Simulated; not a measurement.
Reactions of C3H5I (`C=C(C)I`).

Program: an electronic-structure code. Geometries: PBE0-D4/def2-TZVP. ΔE: electronic, gas phase. CCSD(T)/CBS is the MP2 limit (def2-TZVPP, def2-QZVPP) plus CCSD(T) − MP2 in def2-TZVPP, frozen cores. This one scheme is used for every species. Functionals use def2-TZVPP. Elements past krypton have def2 core potentials. For Ge, I, Te outer-core shells are correlated without core-valence functions, which leaves a few kJ/mol of doubt a bond. Scalar relativity is left out up to krypton. Each species was taken in one conformer, which may not be the lowest.

| reaction | CCSD/CBS(def2) (eV) | HF/CBS(def2) (eV) | ωB97M-V (eV) |
| --- | --- | --- | --- |
| `C=C(C)I` + `O=C(O)O` → `COC(=O)O` + `C=CI` | 0.62 | 0.48 | 0.61 |
| `C=C(C)I` + H₂Te → `C=C(C)[TeH]` + HI | -0.08 | -0.05 | -0.06 |
| `C=C(C)I` + CH₃OH → `C=C(C)CO` + HI | -0.21 | -0.30 | -0.27 |
| `C=C(C)I` + `[OH][GeH2][I]` → `C[O][GeH2][I]` + `C=CI` | 0.82 | 0.69 | 0.82 |
| `C=C(C)I` + CH₃NH₂ → `C=C(I)NC` + CH₄ | -0.03 | 0.03 | -0.12 |

Question: Give the CCSD(T)/CBS values in the same order. (Best estimate.)

Answer: The calculation gave: 0.63, -0.08, -0.18, 0.84, -0.06 eV.

Largest T1 diagnostic: 0.014, for `O=C(O)O`.

Wall-clock times of runs on species here (2 to 13 atoms): PBE0-D4/def2-TZVPP single point (14 runs), 0.25 to 9 s each; CCSD(T)/def2-TZVPP single point (14 runs), 0.55 s to 11 min each. They ran on 2 to 4 threads of various AMD EPYC, Arm Neoverse and Intel Xeon processors (where recorded). Some hosts were shared, so the times are rough. The program was a development build.
